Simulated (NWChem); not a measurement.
```tsv
	SMILES	formula	geometry optimised at
A	CC#C[SiH](F)F	C3H4F2Si	PBE-D3(BJ)/def2-SVP
B	C#CB	C2H3B	PBE0/def2-SVP
C	C=CCCC	C5H10	PBE0/def2-SVP
D	[NH]=[Mo]([F])([F])=[S]	MoNHSF2	PBE0/def2-SVP
```

**Question.** Rank by dipole moment, lowest first, as NWChem gives it at B3LYP/def2-SVP; def2 core potentials past Kr. Flexible species stand in one conformer each, which need not be the lowest.

**Answer.** C (0.39 D), B (1.07 D), D (2.02 D), A (3.56 D)
